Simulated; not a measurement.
All-electron atom: N III in [He] 2s1 2p2 (not the ground configuration).

Calculated with a radial shooting solver on a logarithmic mesh with Libxc functionals: scalar-relativistic Kohn-Sham, exchange-only B88, spin-polarised, spherical densities, point nucleus; open shells are filled with parallel spins first.

Energy parts (eV):
total: -1432.301
kinetic: 1433.895
electron-nucleus: -3211.407
Hartree: 505.107
exchange: -159.897

Orbitals (lengths in bohr, moments of r in powers of bohr):
| orbital | occ. | eigenvalue (eV) | <r^4> | <r^2> |
|---|---|---|---|---|
| 1s up | 1 | -422.6595 | 0.01346 | 0.07148 |
| 1s down | 1 | -419.9827 | 0.01298 | 0.07052 |
| 2s up | 1 | -50.7318 | 4.496 | 1.593 |
| 2p up | 2 | -39.0467 | 4.987 | 1.559 |

The highest occupied level is 2p up at -39.047 eV. Spin moment in Bohr magnetons: 3. The density falls to 0.001 e/bohr^3 at r = 2.69 bohr. Summed over all electrons, <r^2> = 4.854 bohr^2, which gives a Langevin (diamagnetic) susceptibility term of -3.84 x 10^-6 cm^3/mol.

Time and hardware: the calculation behind this took 0.1 s on one thread (processor not recorded).
